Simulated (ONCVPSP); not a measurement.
## PBE ONCV dataset for scandium (Sc), scalar-relativistic all-electron reference.

- Element: Sc (Z = 21)
- Generator: ONCVPSP 4.0.1
- Type: optimised norm-conserving Vanderbilt (ONCV)
- Functional: PBE
- Relativity: scalar-relativistic
- Frozen core: [Ar]
- Valence charge: 3
- Reference configuration: 3d2 4s1
- Partial waves: 4s: rc 3.15 bohr, ncon 3, nbas 7, qcut 2.5 1/bohr, 2 projectors, debl 0.8 Ha; p scattering state at 0.17 Ha: rc 3.30 bohr, ncon 4, nbas 7, qcut 2.6 1/bohr, 1 projector; 3d: rc 2.35 bohr, ncon 4, nbas 9, qcut 6.2 1/bohr, 1 projector
- Local potential: polynomial inside 1.80 bohr (lpopt 5, dvloc0 2 Ha)
- Core correction: Teter function, fcfact 3, rcfact 1.25

In the p channel the program set the typed energies aside and used 0.050 Ha.

All-electron outer shells of the reference configuration (PBE, scalar-relativistic, ld1.x):

| shell | level (eV) | outermost node (bohr) | outermost maximum (bohr) |
| --- | --- | --- | --- |
| 3p | -30.89 | 0.39 | 0.97 |
| 4s | -3.56 | 1.34 | 3.26 |
| 3d | -1.36 | – | 1.15 |

Results:

* Cutoffs needed: 15 Ha and 17 Ha (the cutoffs (Ha) at which the residual kinetic energy of the hardest occupied pseudo-wave falls to 1 and 0.1 mHa per electron)
* Ghost test: no bound ghost flagged; GHOST(+) flagged for s at 37.5 eV
* Configuration tests: 2 of 4 tests not solved or not reliable
* rms error of d²Exc/dni dnj: 15.84 mHa without and 11.57 mHa with the model core

Generation and tests took about 4 s on one core of a shared server CPU.
